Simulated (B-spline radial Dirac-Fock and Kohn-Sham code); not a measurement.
The computed values come from an atomic code on a B-spline grid: Dirac-Fock energy differences between relaxed states, corrected for Breit and QED terms. Correlation energy is missing from these numbers.

Q: An atom or ion in its tabulated ground configuration has these computed binding energies (the last is its least bound level). Which is it?

```tsv
level	binding energy (eV)
L1	25422.3
L2	24544.4
L3	19859.7
M1	7215.9
N2	2348.2
N4	1757.7
O2,3	1005.0
```

A: Cm³⁰⁺: Z = 96 with 66 electrons, [Kr] 4d10 4f14 5s2 5p4.

Q: An atom or ion in its tabulated ground configuration has these computed binding energies (the last is its least bound level). Which is it?

```tsv
level	binding energy (eV)
2s	21784.9
3p1/2	6569.9
3p3/2	5817.1
3d3/2	5277.6
4p3/2	2591.5
4d3/2	2343.5
4d5/2	2297.7
```

A: Ac⁴³⁺: Z = 89 with 46 electrons, [Kr] 4d10.
